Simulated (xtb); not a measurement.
C4H5N, triplet, at a GFN2-xTB geometry (a higher spin typed on purpose: for a closed-shell molecule this is an excited state); GFN2-xTB with ALPB(water) in xtb.

Starting point, a job that works:

xtb was given this input:
```
$ xtb mol.xyz --gfn 2 --chrg 0 --uhf 2 --alpb water --json

# file mol.xyz
10

C     -0.09069040    -1.14311339     0.47325266
C     -1.15216424    -0.34005161     0.23457278
C     -0.67499638     0.88543262    -0.32672686
N      0.71043910     0.77413531    -0.61033352
C      1.12254364    -0.38214900     0.11911854
H     -0.07267688    -2.13288630     0.88218847
H     -2.19048226    -0.55092279     0.40676778
H     -1.16843698     1.83898066    -0.33881735
H      1.26577454     1.61382546    -0.47662462
H      1.96459216    -0.30865605     0.79751756
```

It converges to -13.86326 Eh.

Edit:
```diff
-H     -0.07267688    -2.13288630     0.88218847
+Hh    -0.07267688   -2.13288630    0.88218847
```

Q: What happens when this is run?

A: The element symbol of atom 6 was typed as Hh. The program stops before any SCF cycle: `-1- Error: Cannot map symbol to atomic number`.

Edit:
```diff
 # file mol.xyz
-10
+9
-H      1.26577454     1.61382546    -0.47662462
```

Q: Predict the outcome of the edited job.

A: The line of atom 9 (H) was lost. The run ends without an error, but with the wrong result: -13.40088 Eh against -13.86326 Eh for the correct input (290.1 kcal/mol). Signs: gap 3.38 eV in place of 2.20 eV; gradient norm 0.129 Eh/bohr in place of 0.003 Eh/bohr.

Edit:
```diff
-$ xtb mol.xyz --gfn 2 --chrg 0 --uhf 2 --alpb water --json
+$ xtb mol.xyz --gfn 2 --uhf 2 --alpb water --json
+# file .CHRG
+1
+
```

Q: Predict the outcome of the edited job.

A: A .CHRG file left from another job sets the charge, as no --chrg was typed. The run ends without an error, but with the wrong result: -13.57997 Eh against -13.86326 Eh for the correct input (177.8 kcal/mol). Signs: gap 3.00 eV in place of 2.20 eV; gradient norm 0.118 Eh/bohr in place of 0.003 Eh/bohr.

Edit:
```diff
 # file mol.xyz
-10
+11
```

Q: Predict the outcome of the edited job.

A: The first line of the XYZ file counts one atom too many. The program stops before any SCF cycle: `-1- Error: Atom number missmatch in xyz file`.
